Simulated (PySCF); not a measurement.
Core-level binding energies of `BC1C[SiH2]C1`

C3H9BSi.
Cartesian coordinates in Å at the PBE0-D3(BJ)/def2-SVP level; atoms count from 1:
```
atom  x, y, z in Å
B1     1.6796   -0.4028   -0.4180
C2     0.3377   -0.8058    0.1991
C3     0.4085    0.7240    0.6898
Si4   -1.4010    0.8294    0.1202
C5    -0.9822   -0.8562   -0.6093
H6     2.6959   -0.4927    0.2319
H7     1.7163    0.0319   -1.5494
H8     0.3571   -1.4676    1.0727
H9     1.0683    1.3619    0.0532
H10    0.7029    0.8750    1.7349
H11   -2.3398    0.7797    1.2821
H12   -1.7808    1.9721   -0.7677
H13   -0.8161   -0.8730   -1.6966
H14   -1.6458   -1.6911   -0.3458
```

Computed, not measured: PySCF 2.14.0, delta-SCF UKS SCAN, pcX-2 on the ionised atom, pcseg-1 elsewhere, spin-free X2C. Binding energies are ΔSCF values: E(core-ionised, relaxed orbitals) − E(ground state) at a fixed geometry, referred to the vacuum level.

Question: Give the core binding energies atom by atom.

Answer: 
| atom(s) | bonded to | level | binding energy (eV) | 2p1/2 (eV) | above the level's lowest (eV) | count |
| --- | --- | --- | --- | --- | --- | --- |
| Si4 | 2 C and 2 H | Si 2p3/2 | 106.75 | 107.37 | 0.00 | 1 |
| B1 | C and 2 H | B 1s | 194.97 | – | 0.00 | 1 |
| C2 | 2 C, H and B | C 1s | 290.41 | – | 0.00 | 1 |
| C3 | C, 2 H and Si | C 1s | 290.54 | – | +0.13 | 1 |
| Si4 | 2 C and 2 H | Si 1s | 1846.51 | – | 0.00 | 1 |

The 2 C 1s values lie within 0.13 eV of each other; Gaussian lines of 0.5 eV full width would blend them into one maximum.

Question: Which photon energy gives electrons from Si 1s of Si4 a kinetic energy of 150 eV, and what is their de Broglie wavelength?

Answer: hν = 1846.51 + 150 = 1996.51 eV, recoil neglected; λ = 12.264 Å/√(E/eV) = 1.00 Å.

Question: Which photon wavelength matches the Si 1s of Si4 threshold?

Answer: λ = hc/E = 12398.42 eV Å / 1846.51 eV = 6.715 Å.

The list is incomplete; no value stands for C 1s of C5. The 2p values aren't plain energy differences: one relaxed spin-free 2p hole is combined with a matrix within the shell (ground-state 2p orbital-energy differences and spin–orbit coupling). 2p3/2, the mean of its two sublevels, lies a third of the splitting below the shell's mean and 2p1/2 two thirds above it; the statistical areas are 2:1. 2p1/2 minus 2p3/2 (ligand field included): Si 0.62 eV. One conformer (not necessarily the lowest) at the PBE0-D3(BJ)/def2-SVP geometry, without solvent, vibrations or thermal averaging.

The PySCF run behind this (14 atoms in its input) took 30 s on one thread of Arm Neoverse V2, with a peak memory of 0.65 GiB. The host was shared, so the time is rough.
